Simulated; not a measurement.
A set of 12 reactions (substitution), with CCSD(T)/CBS values in kJ/mol:

| reaction | ΔE |
| --- | --- |
| `NC(O)SS` + NH₃ → `NC(N)O` + `SS` | 22.3 |
| `OCC(O)O` + `O[SiH2]S` → `OCO[SiH2]S` + `OCO` | 47.6 |
| `C/[C]([AlH2])=C\F` + `BN` → `BN/C(C)=C\F` + `[AlH3]` | 60.9 |
| `[CH3][SnH2][SiH2]N` + `[Cl][Al]([Cl])[SeH]` → `C[Se][Al]([Cl])[Cl]` + `N[SiH2][SnH3]` | 34.8 |
| `C[B-]1(F)OC(C(F)(F)F)=CC(C(F)(F)F)=[O+]1` + `OB(O)O` → `O[B-]1(O)OC(C(F)(F)F)=CC(C(F)(F)F)=[O+]1` + `CB(O)F` | 37.0 |
| `CC#CS[SiH3]` + `[NH2][AlH][SiH2]S` → `CS[SiH2][AlH][NH2]` + `C#CS[SiH3]` | 34.5 |
| `C[SiH2]C(Cl)Cl` + `C[O][GeH]([F])[SH]` → `C[O][GeH]([F])[S]C` + `[SiH3]C(Cl)Cl` | 60.6 |
| `F[SiH2]CS` + `[OH][AlH2]` → `[AlH2][O]CS` + `F[SiH3]` | 71.8 |
| `C#C[SiH2]B(C)F` + `[NH2][SnH3]` → `C#C[NH][SnH3]` + `CB(F)[SiH3]` | 82.8 |
| `CCCC(CC)CC` + `C=CCS` → `C=CCSCC` + `CCC(C)CC` | -8.6 |
| `O=CCBCl` + `CC(N)O` → `CC(O)NC=O` + `CBCl` | -53.2 |
| `C[CH2][GaH][Cl]` + `OC(F)(F)F` → `CCOC(F)(F)F` + `[Cl][GaH2]` | 60.5 |

Calculated with an electronic-structure code (gas phase, PBE0-D4/def2-TZVP geometries, no zero-point term in ΔE). CBS: MP2 limit from def2 TZ/QZ plus the TZ coupled-cluster correction, frozen cores. This one scheme is used for every species. Double bonds are as drawn, so ΔE can hold a change between cis and trans. DFT in def2-TZVPP. B3LYP here is the variant with VWN-RPA as its local correlation; programs differ in this. Elements past krypton have def2 core potentials. For Ga, Ge, Se, Sn outer-core shells are correlated without core-valence functions, which leaves a few kJ/mol of doubt a bond. Scalar relativity is left out up to krypton. One conformer a species, not always the lowest. Close contacts that the SMILES don't draw, and that count in the energies: S···Al 2.54 Å in `[AlH2][O]CS`.

(1) Give the mean, mean absolute and largest difference (level minus CCSD(T)/CBS, kJ/mol) for: B3LYP-D4, B2PLYP, PBE, r2SCAN, B3LYP, HF/def2-TZVPP, MP2/def2-TZVPP, SCS-MP2/def2-TZVPP, CCSD/def2-TZVPP, HF/def2-QZVPP, MP2/def2-QZVPP, HF/CBS(def2), MP2/CBS(def2), CCSD/CBS(def2). (Estimate.)

The largest T1 diagnostic in the set is 0.015, for `O[B-]1(O)OC(C(F)(F)F)=CC(C(F)(F)F)=[O+]1` (customary mark 0.02).

CCSD(T)/CBS is a level of theory with its own doubt, and the functionals carry their triple-zeta basis error, so these figures describe this set and don't rank the functionals.

Answers

(1) The program gave:
| level | mean | mean absolute | largest |
| --- | --- | --- | --- |
| B3LYP-D4 | -5.5 | 6.1 | -15.3 |
| B2PLYP | -3.0 | 4.3 | -8.5 |
| PBE | -5.1 | 6.6 | -19.9 |
| r2SCAN | -4.0 | 5.8 | -12.9 |
| B3LYP | -5.0 | 6.6 | -15.8 |
| HF/def2-TZVPP | -6.3 | 9.7 | -26.4 |
| MP2/def2-TZVPP | 0.9 | 2.1 | 4.0 |
| SCS-MP2/def2-TZVPP | -1.2 | 2.2 | -3.9 |
| CCSD/def2-TZVPP | -1.2 | 3.4 | -9.8 |
| HF/def2-QZVPP | -6.4 | 9.9 | -26.8 |
| MP2/def2-QZVPP | 1.7 | 2.8 | 6.3 |
| HF/CBS(def2) | -6.4 | 9.9 | -26.9 |
| MP2/CBS(def2) | 2.3 | 3.6 | 8.7 |
| CCSD/CBS(def2) | 0.1 | 1.6 | -5.8 |

Wall times of runs on species here (4 to 26 atoms): PBE0-D4/def2-TZVPP single point (48 runs), 0.35 to 14 s each on 2 to 11 threads, plus one NVIDIA H100 GPU for 7 of the runs; CCSD(T)/def2-QZVPP single point (9 runs), 3.1 to 30 s each on 2 to 4 threads, plus one NVIDIA H100 GPU for 2 of the runs; PBE0-D4/def2-TZVP relaxation (48 runs), 1.1 s to 2.6 min each on 2 to 11 threads, plus one NVIDIA H100 GPU for 8 of the runs; PBE0-D4/def2-TZVP vibrational analysis (31 runs), 6 s to 6.7 min each on 2 to 4 threads, plus one NVIDIA H100 GPU for 2 of the runs. They ran on various AMD EPYC, Arm Neoverse and Intel Xeon processors (where recorded). Some hosts and some GPUs were shared, so the times are rough. The program was a development build.
